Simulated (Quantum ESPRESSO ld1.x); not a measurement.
Problem. Rn, configuration [Rn]. All-electron calculation, Dirac Kohn-Sham, exchange-only PBE, spin-unpolarised, spherical densities, point nucleus. Program: ld1.x of Quantum ESPRESSO 7.5.

Spin-orbit splittings of the eigenvalues, e(l+1/2) - e(l-1/2), with zeta = 2 splitting/(2l+1) and mean radii in bohr:

| shell | occ. | splitting (eV) | zeta (eV) | <r> j=l-1/2 | <r> j=l+1/2 |
|---|---|---|---|---|---|
| 2p | 6 | 2752 | 1835 | 0.05102 | 0.06045 |
| 3p | 6 | 622.4 | 414.9 | 0.1532 | 0.1703 |
| 3d | 10 | 130.3 | 52.10 | 0.1475 | 0.1526 |
| 4p | 6 | 156.5 | 104.3 | 0.3563 | 0.3916 |
| 4d | 10 | ? | ? | 0.3924 | 0.4034 |
| 4f | 14 | 7.040 | 2.011 | 0.4045 | 0.4103 |
| 5p | 6 | 32.71 | 21.81 | 0.8116 | 0.8959 |
| 5d | 10 | 4.412 | 1.765 | 1.059 | 1.094 |
| 6p | 6 | 3.502 | 2.334 | 2.250 | 2.645 |

Estimate the 4d splitting.

Solution. 29.13 eV (zeta = 11.65 eV).

Run time: the run behind this took 0.81 s (wall time) on one thread (processor not recorded).
